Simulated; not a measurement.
Input: A basis named .json is the Basis Set Exchange file of that set.

Input:
```yaml
crystal:
  periodic: [false, false, false]
  atoms:
    - {symbol: Rb, position_ang: [-0.00000000, -0.00000000, -1.92032908]}
    - {symbol: I, position_ang: [0.00000000, 0.00000000, 1.34060710]}
basis:
  gaussian:
    orbitals: def2-QZVPPD.json
    fitting: {mean_field: def2-universal-jkfit, correlation: def2-QZVPPD-RIFIT.json}
total_charge: 1
magnetization: {spin_polarized: true, initial_magnetization: 1}
correlation: {method: mp2, electrons: outside_noble_gas}
```

Predict the final energy.

-320.45000 Eh (RI-MP2/def2-QZVPPD). The basis has 154 functions.
